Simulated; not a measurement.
**Nudged elastic band run: BBrClH4NO**

Input:

```yaml
crystal:
  periodic: [false, false, false]
  atoms:
    - { symbol: B, position_ang: [-0.17237, -0.29523, -0.142451] }
    - { symbol: O, position_ang: [-0.54643, 0.204475, 1.097406] }
    - { symbol: H, position_ang: [-1.375261, -0.18215, 1.430357] }
    - { symbol: "N", position_ang: [0.989319, 0.170842, -0.764754] }
    - { symbol: H, position_ang: [1.57744, 0.888065, -0.333895] }
    - { symbol: H, position_ang: [1.301743, -0.16513, -1.672901] }
    - { symbol: Cl, position_ang: [-1.207302, -1.5393, -0.916607] }
    - { symbol: Br, position_ang: [1.542197, 2.476147, 2.034152] }
    - { symbol: H, position_ang: [0.473063, 1.497981, 1.813493] }
basis:
  gaussian: { orbitals: def2-SVP }
hamiltonian:
  xc: pbe
  dispersion: d4
neb:
  order_check: false
  images: 9
  f_tol: 0.05
  max_iterations: 60
  spring: 20.0
  final_atoms:
    - { symbol: B, position_ang: [0.15380416, 0.7781062, -0.46287196] }
    - { symbol: O, position_ang: [-0.13218367, -0.32489059, 2.22930559] }
    - { symbol: H, position_ang: [-0.98616957, -0.41210634, 1.763842] }
    - { symbol: "N", position_ang: [1.28994338, 0.09992277, -0.89157197] }
    - { symbol: H, position_ang: [1.24081757, -0.83723527, -1.29211806] }
    - { symbol: H, position_ang: [2.23221568, 0.4396037, -0.70119295] }
    - { symbol: Cl, position_ang: [-1.47532732, 0.12619464, -0.77696395] }
    - { symbol: Br, position_ang: [0.31949848, 2.54164384, 0.34932628] }
    - { symbol: H, position_ang: [-0.06019971, 0.64446105, 2.32704502] }
  initial_path:
    images:
      - { positions_ang: [[-0.17237, -0.29523, -0.142451], [-0.54643, 0.204475, 1.097406], [-1.375261, -0.18215, 1.430357], [0.989319, 0.170842, -0.764754], [1.57744, 0.888065, -0.333895], [1.301743, -0.16513, -1.672901], [-1.207302, -1.5393, -0.916607], [1.542197, 2.476147, 2.034152], [0.473063, 1.497981, 1.813493]] }
      - { positions_ang: [[-0.13490779, -0.23881611, -0.11369181], [-0.43907867, 0.16614491, 1.230121], [-1.28308389, -0.20423524, 1.56228668], [1.06490871, 0.14035824, -0.76287619], [1.63521998, 0.53291874, -0.46448707], [1.40000478, 0.05711864, -1.54659399], [-1.28221715, -1.24714476, -0.9233294], [1.24152077, 2.42448056, 1.76867881], [0.38003225, 1.42487502, 1.79469197]] }
      - { positions_ang: [[-0.09744558, -0.18240221, -0.08493261], [-0.33172733, 0.12781482, 1.36283599], [-1.19090678, -0.22632048, 1.69421635], [1.14049841, 0.10987448, -0.76099838], [1.69299997, 0.17777249, -0.59507913], [1.49826657, 0.27936727, -1.42028698], [-1.35713229, -0.95498953, -0.93005181], [0.94084454, 2.37281411, 1.50320563], [0.2870015, 1.35176905, 1.77589094]] }
      - { positions_ang: [[-0.05998336, -0.12598832, -0.05617342], [-0.224376, 0.08948473, 1.49555099], [-1.09872968, -0.24840572, 1.82614603], [1.21608812, 0.07939072, -0.75912057], [1.75077995, -0.17737377, -0.7256712], [1.59652835, 0.50161591, -1.29397997], [-1.43204744, -0.66283429, -0.93677421], [0.6401683, 2.32114767, 1.23773244], [0.19397076, 1.27866307, 1.75708991]] }
      - { positions_ang: [[-0.02252115, -0.06957443, -0.02741423], [-0.11702467, 0.05115465, 1.62826599], [-1.00655257, -0.27049097, 1.9580757], [1.29167782, 0.04890697, -0.75724275], [1.80855994, -0.53252002, -0.85626326], [1.69479013, 0.72386454, -1.16767296], [-1.50696259, -0.37067906, -0.94349661], [0.33949207, 2.26948123, 0.97225925], [0.10094001, 1.20555709, 1.73828888]] }
      - { positions_ang: [[0.01494106, -0.01316053, 0.00134497], [-0.00967333, 0.01282456, 1.76098098], [-0.91437546, -0.29257621, 2.09000538], [1.36726753, 0.01842321, -0.75536494], [1.86633992, -0.88766628, -0.98685533], [1.79305192, 0.94611318, -1.04136596], [-1.58187773, -0.07852382, -0.95021902], [0.03881584, 2.21781479, 0.70678607], [0.00790926, 1.13245111, 1.71948785]] }
      - { positions_ang: [[0.04271368, 0.14509281, -0.09149842], [-0.0341754, -0.05471847, 1.8546459], [-0.92873428, -0.31648223, 2.0247727], [1.3518027, 0.03472312, -0.78260635], [1.74123545, -0.87758008, -1.04790787], [1.88088467, 0.84481128, -0.97333135], [-1.56056765, -0.03758013, -0.915568], [0.09495237, 2.2825806, 0.63529411], [-0.00571253, 1.0348531, 1.84099928]] }
      - { positions_ang: [[0.0704863, 0.30334616, -0.1843418], [-0.05867747, -0.1222615, 1.94831082], [-0.94309311, -0.34038826, 1.95954003], [1.33633787, 0.05102303, -0.80984776], [1.61613098, -0.86749388, -1.10896042], [1.96871742, 0.74350939, -0.90529675], [-1.53925757, 0.00336356, -0.88091699], [0.15108889, 2.34734641, 0.56380215], [-0.01933433, 0.93725509, 1.96251072]] }
      - { positions_ang: [[0.09825892, 0.46159951, -0.27718519], [-0.08317953, -0.18980453, 2.04197575], [-0.95745193, -0.36429428, 1.89430735], [1.32087304, 0.06732294, -0.83708916], [1.49102651, -0.85740768, -1.17001297], [2.05655017, 0.64220749, -0.83726215], [-1.51794748, 0.04430725, -0.84626598], [0.20722542, 2.41211222, 0.49231019], [-0.03295612, 0.83965707, 2.08402215]] }
      - { positions_ang: [[0.12603154, 0.61985286, -0.37002857], [-0.1076816, -0.25734756, 2.13564067], [-0.97181075, -0.38820031, 1.82907468], [1.30540821, 0.08362286, -0.86433057], [1.36592204, -0.84732148, -1.23106551], [2.14438293, 0.5409056, -0.76922755], [-1.4966374, 0.08525095, -0.81161496], [0.26336195, 2.47687803, 0.42081824], [-0.04657791, 0.74205906, 2.20553359]] }
      - { positions_ang: [[0.15380416, 0.7781062, -0.46287196], [-0.13218367, -0.32489059, 2.22930559], [-0.98616957, -0.41210634, 1.763842], [1.28994338, 0.09992277, -0.89157197], [1.24081757, -0.83723527, -1.29211806], [2.23221568, 0.4396037, -0.70119295], [-1.47532732, 0.12619464, -0.77696395], [0.31949848, 2.54164384, 0.34932628], [-0.06019971, 0.64446105, 2.32704502]] }
```

Run as:

```bash
$ dft run input.yaml --threads 4 --pin off --max-ram 5120MiB --backend cpu --events-out ev --progress --plain --runs-dir out
```

Output, in part (warnings, iteration lines, the closing report on the highest movable image, with atoms numbered from 0):

```
NEB end point (image 0): max|allowed force component| = 2.642e-2 eV/Å (the criterion of neb.relax_end_points is 1.000e-2)
NEB end point (image 10): max|allowed force component| = 1.693e-3 eV/Å (the criterion of neb.relax_end_points is 1.000e-2)
NEB iter   1: max|band force component| = 1.008e2 eV/Å  barrier→ = 19.1561 eV  barrier← = 18.5088 eV  Δτ_max = 0.2000 Å  (307 SCF iters)
NEB iter   2: max|band force component| = 2.500e1 eV/Å  barrier→ = 5.2152 eV  barrier← = 4.5679 eV  Δτ_max = 0.1977 Å  (298 SCF iters)
NEB iter   3: max|band force component| = 1.325e1 eV/Å  barrier→ = 2.5722 eV  barrier← = 1.9249 eV  Δτ_max = 0.1992 Å  (289 SCF iters)
NEB iter   4: max|band force component| = 4.742e0 eV/Å  barrier→ = 1.5995 eV  barrier← = 0.9522 eV  Δτ_max = 0.2000 Å  (297 SCF iters)
NEB iter   5: max|band force component| = 2.762e1 eV/Å  barrier→ = 5.3828 eV  barrier← = 4.7355 eV  Δτ_max = 0.1025 Å  (290 SCF iters)
NEB iter   6: max|band force component| = 1.422e1 eV/Å  barrier→ = 2.1598 eV  barrier← = 1.5125 eV  Δτ_max = 0.2000 Å  (263 SCF iters)
NEB iter   7: max|band force component| = 6.519e0 eV/Å  barrier→ = 1.1508 eV  barrier← = 0.5035 eV  Δτ_max = 0.1973 Å  (293 SCF iters)
NEB iter   8: max|band force component| = 2.453e0 eV/Å  barrier→ = 1.0278 eV  barrier← = 0.3804 eV  Δτ_max = 0.1977 Å  (263 SCF iters)
NEB iter   9: max|band force component| = 5.982e-1 eV/Å  barrier→ = 0.9889 eV  barrier← = 0.3415 eV  Δτ_max = 0.1685 Å  (261 SCF iters)
NEB iter  10: max|band force component| = 9.758e-1 eV/Å  barrier→ = 0.9759 eV  barrier← = 0.3286 eV  Δτ_max = 0.0887 Å  (262 SCF iters)
NEB iter  11: max|band force component| = 4.391e-1 eV/Å  barrier→ = 0.9825 eV  barrier← = 0.3352 eV  CI = image 7  Δτ_max = 0.1708 Å  (249 SCF iters)
NEB iter  12: max|band force component| = 2.805e-1 eV/Å  barrier→ = 1.0120 eV  barrier← = 0.3647 eV  CI = image 7  Δτ_max = 0.1568 Å  (263 SCF iters)
NEB iter  13: max|band force component| = 9.437e-1 eV/Å  barrier→ = 1.0205 eV  barrier← = 0.3731 eV  CI = image 7  Δτ_max = 0.0789 Å  (255 SCF iters)
NEB iter  14: max|band force component| = 3.087e-1 eV/Å  barrier→ = 1.0155 eV  barrier← = 0.3682 eV  CI = image 7  Δτ_max = 0.0366 Å  (265 SCF iters)
NEB iter  15: max|band force component| = 1.670e-1 eV/Å  barrier→ = 1.0148 eV  barrier← = 0.3675 eV  CI = image 7  Δτ_max = 0.0256 Å  (240 SCF iters)
NEB iter  16: max|band force component| = 9.029e-2 eV/Å  barrier→ = 1.0144 eV  barrier← = 0.3670 eV  CI = image 7  Δτ_max = 0.0152 Å  (249 SCF iters)
NEB iter  17: max|band force component| = 7.280e-2 eV/Å  barrier→ = 1.0142 eV  barrier← = 0.3668 eV  CI = image 7  Δτ_max = 0.0107 Å  (243 SCF iters)
NEB iter  18: max|band force component| = 3.275e-2 eV/Å  barrier→ = 1.0141 eV  barrier← = 0.3668 eV  CI = image 7  Δτ_max = 0.0000 Å  (480 SCF iters)
Total energy: -86814.53677562 eV, -3190.3753814974 hartree
Atom 0 at     0.148790     0.604248     0.024724 Å, force    -0.021285     0.002646     0.002633 eV/Å
Atom 1 at     0.045794    -0.171991     1.481618 Å, force    -0.003081    -0.003375    -0.003749 eV/Å
Atom 2 at    -0.872980    -0.533389     1.441132 Å, force     0.002793    -0.000800     0.003953 eV/Å
Atom 3 at     1.348582     0.148151    -0.618369 Å, force     0.014496    -0.003005     0.000846 eV/Å
Atom 4 at     1.856130    -0.646212    -0.231556 Å, force     0.002032    -0.000225    -0.000718 eV/Å
Atom 5 at     1.427692     0.211510    -1.632228 Å, force    -0.005988     0.000418    -0.000762 eV/Å
Atom 6 at    -1.510344     0.243160    -0.751458 Å, force     0.007519     0.001931    -0.001695 eV/Å
Atom 7 at     0.143655     2.566024     0.761595 Å, force     0.002395     0.001987    -0.001938 eV/Å
Atom 8 at    -0.004921     0.634198     2.069342 Å, force     0.001120     0.000423     0.001430 eV/Å
Dipole moment:     0.102610    -0.706568     0.402392 e Å
```

The forces met the threshold. The profile has 2 maxima (images 5, 7) with wells between them (image 6): this band takes more than one step, which may be the mechanism or a detour left from its start path. Another band between the same ends (9 images) ends at a top of the same energy, where a vibrational analysis finds 1 clearly imaginary mode. The orbitals stay closed-shell, which can raise the energy where a bond breaks towards radicals; this wasn't checked here.

Final band (atoms are numbered from 1 in the order of the input):

| image | path coordinate (Å) | energy (eV) | B1–O2 (Å) | Br8–H9 (Å) | B1–Br8 (Å) |
| --- | --- | --- | --- | --- | --- |
| 0 | 0.00 | 0.00 | 1.39 | 1.47 | 3.92 |
| 1 | 0.73 | 0.01 | 1.39 | 1.47 | 3.88 |
| 2 | 1.47 | 0.04 | 1.39 | 1.46 | 3.82 |
| 3 | 2.20 | 0.07 | 1.39 | 1.46 | 3.69 |
| 4 | 2.94 | 0.15 | 1.40 | 1.47 | 3.30 |
| 5 | 3.67 | 0.91 | 1.49 | 1.71 | 2.60 |
| 6 | 4.41 | 0.87 | 1.68 | 2.37 | 2.10 |
| 7 | 5.14 | 1.01 | 1.65 | 2.34 | 2.10 |
| 8 | 6.01 | 0.91 | 1.68 | 2.51 | 2.03 |
| 9 | 6.87 | 0.79 | 1.93 | 2.59 | 2.01 |
| 10 | 7.74 | 0.65 | 2.92 | 2.77 | 1.95 |

Time of the run: 3.3 min on 4 threads of Arm Neoverse V1, with other jobs on the host, peak memory 0.18 GiB.
